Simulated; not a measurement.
The gradient vanishes at this geometry of AlBH2.

```xyz
4

Al     0.0000     0.0000    -1.4730
B      0.0000     0.0000     1.0618
H      0.9761     0.0000     0.2056
H     -0.9761     0.0000     0.2056
```
Charge 0, spin multiplicity 1.

Task: A frequency calculation with r2SCAN0/def2-TZVP, restricted follows. What does it show?

Result: First-order saddle, 498i cm⁻¹. Modes (cm⁻¹): 498i, 406, 854, 1008, 1969, 2035. The lowest imaginary mode moves mainly H4, H3. Stepping along it and relaxing lowers the energy by 1.79 eV: the atoms rearrange to a network that is planar, 3 bonds (1 Al with 1 neighbour, 1 B with 3 neighbours), SMILES [BH2][Al], and the point group is then C2v (minimum). The multiplicity was held at 1; other spin states were not compared, and one may lie lower.
